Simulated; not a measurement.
C$_{2}$H$_{6}$O$_{2}$, charge +2, triplet, at the geometry of the source list (a state made from the parent by changing its charge; the spin is typed, not shown lowest); R2SCAN/6-31G.

The input:
Input:
```yaml
crystal:
  periodic: [false, false, false]
  atoms:
    - {symbol: O, position_ang: [1.30260000, -0.68770000, 0.16370000]}
    - {symbol: C, position_ang: [0.54770000, 0.48680000, -0.07300000]}
    - {symbol: C, position_ang: [-0.89320000, 0.05090000, -0.34010000]}
    - {symbol: O, position_ang: [-1.44480000, -0.61330000, 0.76470000]}
    - {symbol: H, position_ang: [2.21430000, -0.44810000, 0.34940000]}
    - {symbol: H, position_ang: [0.57520000, 1.14410000, 0.80610000]}
    - {symbol: H, position_ang: [0.93500000, 1.03380000, -0.94260000]}
    - {symbol: H, position_ang: [-1.51960000, 0.92540000, -0.52550000]}
    - {symbol: H, position_ang: [-0.90580000, -0.59780000, -1.22740000]}
    - {symbol: H, position_ang: [-0.81140000, -1.29420000, 1.02450000]}
basis:
  gaussian:
    orbitals: 6-31G
hamiltonian:
  xc: r2scan
total_charge: 2
magnetization: {spin_polarized: true, initial_magnetization: 2}
```

Task: Write the output that the program gives for this input, abridged.

Result: 
```
Functional definition: r2SCAN
596 factors; integrals over basis functions are off by at most 2.6e-4 eV
mean field evaluation 1: about -6217.0612 eV, gradient 6.2e1 eV
mean field evaluation 2: about -6194.4279 eV, gradient 9.6e1 eV
mean field evaluation 4: about -6232.4151 eV, gradient 1.3e1 eV
mean field evaluation 8: about -6233.1694 eV, gradient 3.1e-1 eV
mean field evaluation 16: about -6233.1454 eV, gradient 1.9e-4 eV
mean field -6233.14537661 eV, -229.0638676126 hartree, gradient 3.7e-5 eV, S^2 2.007149; 1 other end points of the search recorded, 0 dependent functions left out
reference -6233.14538231 eV, -229.0638678221 hartree; 17, 15 occupied and 31, 33 virtual orbitals, 596 factors
Total energy: -6233.14538231 eV, -229.0638678221 hartree
```
